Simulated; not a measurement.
Reaction (substitution at a C–Si bond): `FC[SiH2][AlH][Cl]` + `[CH3][AlH][SH]` → `[CH3][AlH][S]CF` + `[SiH3][AlH][Cl]`

Gas-phase electronic energies from the program, PBE0-D4/def2-TZVP geometries. CBS: MP2 limit from def2 TZ/QZ plus the TZ coupled-cluster correction, frozen cores. This one scheme is used for every species. DFT in def2-TZVPP. B3LYP here is the variant with VWN-RPA as its local correlation; programs differ in this. Each species was taken in one conformer, which may not be the lowest. Close contacts that the SMILES don't draw, and that count in the energies: Al···F 2.02 Å in `FC[SiH2][AlH][Cl]`.

| level | ΔE (kcal/mol) | difference from CCSD(T)/CBS |
| --- | --- | --- |
| r2SCAN-D4 | 12.4 | 0.0 |
| PBE0-D4 | 10.7 | -1.7 |
| B3LYP-D4 | 11.1 | -1.3 |
| ωB97M-V | 13.4 | 1.0 |
| B2PLYP | 11.3 | -1.1 |
| PBE | 9.8 | -2.6 |
| SCS-MP2/def2-TZVPP | 11.6 | -0.8 |
| CCSD/def2-TZVPP | 12.0 | -0.4 |
| HF/def2-QZVPP | 9.5 | -2.9 |
| CCSD/CBS(def2) | 12.2 | -0.2 |
| CCSD(T)/CBS | 12.4 | 0 |

Largest T1 diagnostic among the species: 0.012.

The D4 term adds +0.8 kcal/mol with B3LYP and +0.5 kcal/mol with PBE0; it sums over pairs of atoms, weighted by their polarisabilities, and B3LYP, whose exchange is more repulsive, gets the larger term. In def2-TZVPP, CCSD(T) changes the Hartree–Fock value by +3.0 kcal/mol (the triples alone add +0.3 kcal/mol) and MP2 changes it by +2.9 kcal/mol.

CCSD(T)/CBS has its own doubt, a few kJ/mol and more with outer-core shells, so smaller differences from it don't rank the levels.

Wall-clock times of runs on species here (7 to 11 atoms): PBE0-D4/def2-TZVPP single point (4 runs), 3 to 3.1 s each on 2 to 4 threads; B97M-V/def2-TZVPP single point (2 runs), 7.5 to 11 s each on 2 threads; CCSD(T)/def2-QZVPP single point, 23 s on one NVIDIA H100 GPU, with 2 threads; PBE0-D4/def2-TZVP vibrational analysis (2 runs), 1.9 to 2.4 min each on 2 threads. They ran on Arm Neoverse V1 or Arm Neoverse V2 (where recorded). Some hosts and some GPUs were shared, and the program was a development build.
